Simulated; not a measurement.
All-electron atom: At+ in [Hg] 6p(up 2, down 2) (spins set by hand, not the high-spin state). Method: scalar-relativistic Kohn-Sham, PBE, spin-polarised, spherical densities, point nucleus; computed with a radial shooting solver on a logarithmic mesh with Libxc functionals.

Radial electron density D(r) = 4 pi r^2 rho(r):

r (bohr)   D(r) (e/bohr)
0.0005893          6.968
0.000686           8.696
0.0007987          10.82
0.0009298          13.42
0.001082           16.59
0.00125            20.20
0.001455           24.73
0.001694           30.12
0.001972           36.42
0.002296           43.69
0.002673           51.94
0.003112           61.10
0.003623           70.98
0.004217           81.30
0.00487            91.07
0.00567            100.8
0.006601           109.2
0.007684           115.6
0.008946           119.3
0.01041            119.9
0.01212            117.5
0.01411            113.2
0.01643            108.6
0.01898            106.1
0.02209            107.7
0.02572            115.4
0.02994            128.6
0.03485            144.5
0.04058            157.8
0.04724            163.1
0.05499            157.7
0.06402            144.6
0.07393            132.2
0.08607            128.1
0.1002             136.2
0.1167             149.3
0.1358             153.7
0.1581             140.1
0.184              114.2
0.2143             93.22
0.2494             90.10
0.2881             99.56
0.3354             105.9
0.3904             95.85
0.4545             72.70
0.5291             49.73
0.616              36.16
0.7171             31.00
0.8348             28.02
0.9718             23.27
1.122              17.45
1.307              11.89
1.521              8.086
1.771              5.811
2.061              4.318
2.4                3.087
2.794              1.991
3.252              1.113
3.786             0.5265
4.373             0.2185
5.091            0.07010
5.926            0.01738
6.899           0.003178
8.032          0.0004105

D(r) has 4 maxima, at r = 0.00993, 0.0472, 0.132, 0.333 bohr, and minima at 0.0196, 0.0840, 0.236 bohr, inside which lie 1.87, 10.96, 30.01 electrons.

Run time: the run behind this needed 0.34 s of wall time on one thread (processor not recorded).
